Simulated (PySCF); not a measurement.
## AtCl: input and log

State: ¹Σ⁺ (singlet), closed shell.

An equivalent input (the run itself took its basis sets from the Basis Set Exchange, started from a PBE0 density and held the occupation σ 9α 9β, πx 5α 5β, πy 5α 5β, δx 1α 1β, δy 1α 1β):

```python
from pyscf import gto, scf, cc
mol = gto.M(atom='At 0 0 0; Cl 0 0 2.417', basis={'At': 'def2-TZVPP', 'Cl': 'def2-TZVPP'}, ecp={'At': 'def2-TZVPP'},
            charge=0, spin=0, verbose=4, symmetry='C2v')
mf = scf.RHF(mol)
mf.irrep_nelec = {'A1': 20, 'A2': 2, 'B1': 10, 'B2': 10}
mf.conv_tol = 1e-9
mf.max_cycle = 60
mf.diis_space = 10
mf.kernel()
mycc = cc.CCSD(mf, frozen=[0, 1, 2, 3, 4, 5, 6, 7, 8, 86, 87, 88, 89, 90, 91])
mycc.run(conv_tol=1e-7, conv_tol_normt=1e-5, max_cycle=80, diis_space=8)
et = mycc.ccsd_t()
```

The SCF ended at -720.86580587 hartree. The coupled-cluster part of the log:

```
******** <class 'pyscf.cc.ccsd.CCSD'> ********
CC2 = 0
CCSD nocc = 12, nmo = 77
frozen orbitals [0, 1, 2, 3, 4, 5, 6, 7, 8, 86, 87, 88, 89, 90, 91]
max_cycle = 80
direct = 0
conv_tol = 1e-07
conv_tol_normt = 1e-05
diis_space = 8
diis_start_cycle = 0
diis_start_energy_diff = 1e+09
Init t2, MP2 energy = -721.572817871041  E_corr(MP2) -0.70701200144113
Init E_corr(CCSD) = -0.707012001441962
cycle = 1  E_corr(CCSD) = -0.660856570612477  dE = 0.0461554308  norm(t1,t2) = 0.0530962
cycle = 2  E_corr(CCSD) = -0.680643580103782  dE = -0.0197870095  norm(t1,t2) = 0.0191386
cycle = 3  E_corr(CCSD) = -0.679418506860237  dE = 0.00122507324  norm(t1,t2) = 0.00798683
cycle = 4  E_corr(CCSD) = -0.680546256880943  dE = -0.00112775002  norm(t1,t2) = 0.00337883
cycle = 5  E_corr(CCSD) = -0.680817180041491  dE = -0.000270923161  norm(t1,t2) = 0.00105646
cycle = 6  E_corr(CCSD) = -0.680662615995475  dE = 0.000154564046  norm(t1,t2) = 0.000389821
cycle = 7  E_corr(CCSD) = -0.680649637607443  dE = 1.2978388e-05  norm(t1,t2) = 0.000105383
cycle = 8  E_corr(CCSD) = -0.68066412959993  dE = -1.44919925e-05  norm(t1,t2) = 2.62118e-05
cycle = 9  E_corr(CCSD) = -0.680664053271823  dE = 7.63281071e-08  norm(t1,t2) = 6.3118e-06
CCSD converged
E(CCSD) = -721.5464699228721  E_corr = -0.6806640532718229
CCSD(T) correction = -0.0192614005676536
```

T1 diagnostic 0.008, D1 0.030, 24 electrons correlated, 6 of the virtual orbitals (those above 20 hartree) left out.

Repeating this along the bond gives Re = 2.426 Å and ωe = 356 cm⁻¹.

A point of this curve took 26 CPU seconds beside 0.63 for the integrals (shared host).

Correlated steps freeze 9 core orbitals. Spin–orbit coupling is left out, which matters for elements this heavy, above all for dissociation energies.
